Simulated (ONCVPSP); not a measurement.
# Pseudopotential generation for uranium (U): ONCV, PBEsol, scalar-relativistic.

ONCVPSP 4.0.1 input, shortened (lines: element, Z, core and valence counts, functional; n l f; lmax; l rc ep ncon nbas qcut; lloc lpopt rc5 dvloc0; l nproj debl; icmod fcfact rcfact), PBEsol, scalar-relativistic:

```
  U 92.00   13    5  -116133      upf
    1    0    2.00
    2    0    2.00
    2    1    6.00
    3    0    2.00
    3    1    6.00
    3    2   10.00
    4    0    2.00
    4    1    6.00
    4    2   10.00
    4    3   14.00
    5    0    2.00
    5    1    6.00
    5    2   10.00
    5    3    3.00
    6    0    2.00
    6    1    6.00
    6    2    1.00
    7    0    1.75
    3
    0    2.45    0.00    4    7    5.30
    1    2.35    0.00    3    8    6.60
    2    2.75    0.00    5    8    3.20
    3    1.60    0.00    4    9   12.50
    3    5    1.60    0.00
    0    2    3.40
    1    2    1.50
    2    1    3.60
    3    0    3.30
    3    4.75    1.35
```

Results:

```json
{"Cutoffs needed": "50 Ha and 57 Ha (the cutoffs (Ha) at which the residual kinetic energy of the hardest occupied pseudo-wave falls to 1 and 0.1 mHa per electron)", "Ghost test": "ghosts flagged at negative energy: s at -217.9 eV, p at -53.9 eV, d at -24.2 eV; no localised positive-energy state flagged; a true bound ghost makes a file unfit for plane-wave use", "Configuration tests": "1 of 4 tests not solved or not reliable", "rms error of d²Exc/dni dnj": "5.61 mHa without and 1.38 mHa with the model core"}
```

Generation and tests took about 7.9 s on one core of a shared server CPU.
